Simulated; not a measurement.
Isoelectronic series with 73 electrons, each ion in its NIST ground configuration. All-electron calculation, Dirac Kohn-Sham, PBE, spin-unpolarised, spherical densities, finite nucleus; open shells are shared between the two j in proportion to 2j + 1; Fermi nuclear charge, rms radius of each element as measured or else 0.836 A^(1/3) + 0.57 fm. Program: a radial shooting solver on a logarithmic mesh with Libxc functionals. Total energies (hartree) and orbital eigenvalues (eV):

ion        configuration  E (hartree)      5d5/2      5d3/2      4f7/2      4f5/2
Ta     [Xe] 4f14 5d3 6s2  -15623.6004    -3.3693    -3.9536   -23.7615   -25.7433
Tl8+       [Xe] 4f14 5d5  -20265.9460  -126.6903  -129.8273  -236.8620  -241.4989
Bk24+      [Xe] 4f14 5d5  -31985.1382  -638.1472  -653.6652  -1059.148  -1074.952
Db32+      [Xe] 4f14 5d5  -39273.4639  -1005.965  -1032.940  -1638.173  -1663.791

Estimate the row of Ac16+ ([Xe] 4f14 5d5).

Answer. E (hartree) -25691.3312; 5d5/2 -344.0006; 5d3/2 -351.8867; 4f7/2 -590.1808; 4f5/2 -599.2211.

Run times: 5 timed runs behind this took 0.08 to 0.09 s of wall time each (median 0.08 s), on one thread (processor not recorded).
